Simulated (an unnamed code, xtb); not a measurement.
# C3H8GeO2Si: which of two isomers lies lower

We compare a, `O=C1[CH2][GeH]([O][SiH3])[CH2]1`, a singlet, with b, `C=C[C@H]1[O][GeH2][O][SiH2]1`, a singlet. Both are isolated molecules in the gas phase, relaxed with PBE0-D3(BJ)/def2-SVP; the shapes shown needn't be the lowest conformers.

a (Å):

```xyz
15

C     1.1722   -1.8110    0.3902
C     1.6112   -1.1075   -0.8965
C     0.2397   -0.8111    1.0784
Ge   -0.0063    0.0122   -0.7019
O     1.3654   -2.9556    0.6961
O     0.2402    1.7651   -0.7937
Si    1.3413    2.8529   -0.1957
H     2.4892   -0.4657   -0.7045
H     1.8286   -1.7739   -1.7407
H    -1.2580   -0.2872   -1.5263
H     0.9582    4.2117   -0.6704
H     1.3505    2.8303    1.3012
H     2.7223    2.5272   -0.6733
H    -0.5537   -1.2590    1.6900
H     0.8211   -0.1051    1.6974
```

b (Å):

```
atom    x (Å)    y (Å)    z (Å)
   C  -2.0245   2.1562   0.8123
   C  -1.2295   2.1218  -0.2584
   C  -0.2001   1.0730  -0.5327
  Ge  -0.9569  -1.3995   0.3412
   O  -0.0626   0.1418   0.5270
   O  -1.2410  -1.3336  -1.4199
  Si  -0.6477   0.0633  -2.1268
   H  -1.9355   1.4034   1.5996
   H  -2.7704   2.9438   0.9399
   H  -1.3185   2.8997  -1.0277
   H   0.7813   1.5628  -0.6822
   H  -0.0239  -2.5550   0.7195
   H  -2.3002  -1.3933   1.0842
   H  -1.6858   0.7263  -2.9663
   H   0.5552  -0.2337  -2.9618
```

Quicker runs give these differences E(b) − E(a): GFN2-xTB −0.543 eV; HF/STO-3G −0.266 eV (at GFN2-xTB geometries); r2SCAN-D4/def2-SVP −0.231 eV (at GFN2-xTB geometries).

Question: Estimate E(b) − E(a) at the level CCSD(T)/def2-SVP + ΔMP2/def2-TZVPP.

Answer: Calculated at CCSD(T)/def2-SVP + ΔMP2/def2-TZVPP: E(b) − E(a) = −0.364 eV, so structure b lies lower.

The same difference at several levels:

```csv
level,geometry,E(b) − E(a) (eV),departure from the last row (eV),"job, with rough time for the two"
GFN2-xTB,GFN2-xTB,−0.543,−0.179,optimisation
HF/STO-3G,GFN2-xTB,−0.266,+0.098,"single point, 0.64 s"
r2SCAN-D4/def2-SVP,GFN2-xTB,−0.231,+0.132,"single point, 5.2 s"
PBE0-D3(BJ)/def2-SVP,PBE0-D3(BJ)/def2-SVP,−0.221,+0.143,"optimisation, 2.1 min"
HF/def2-SVP,PBE0-D3(BJ)/def2-SVP,−0.301,+0.062,part of the CCSD(T) run
MP2/def2-SVP,PBE0-D3(BJ)/def2-SVP,−0.235,+0.129,part of the CCSD(T) run
CCSD(T)/def2-SVP,PBE0-D3(BJ)/def2-SVP,−0.295,+0.069,single point
CCSD(T)/def2-SVP + ΔMP2/def2-TZVPP,PBE0-D3(BJ)/def2-SVP,−0.364,,"single point, 2.3 min"
```

As drawn, b has 1 C=C, 1 C–O, 1 Ge–O, 1 C–Si, 1 Ge–H in place of 1 C=O, 1 C–C, 2 C–Ge, 1 Si–H. Structure a has a 4-membered ring, b a 5-membered ring.

None of the levels shown reverses the order. The largest departure from CCSD(T)/def2-SVP + ΔMP2/def2-TZVPP is that of GFN2-xTB, 0.179 eV. The last row adds to CCSD(T) the change of the MP2 difference between the two basis sets, here −0.069 eV.

With thermal terms from frequencies at re-optimised GFN2-xTB minima (ideal gas, soft modes damped towards free rotors, one conformer each, 298.15 K, 1 atm): on the last row, ΔE + ΔZPE = −0.298, ΔH = −0.331, ΔG = −0.231 eV.

The correlated steps freeze 19 core orbitals; the filled d shell of Ge is correlated, in a basis made for valence electrons. Mirror images aren't counted in ΔG. Programs: unnamed code, xtb 6.7.1; the last row on 4 threads of Arm Neoverse V1 on a shared host.

Wall-clock times with 15 atoms in the input: unnamed code (10 runs), 0.32 to 88 s each. They ran on 4 threads of Arm Neoverse V1. The times give a sense of scale. The machines were shared with other jobs. The unnamed code was a development build.
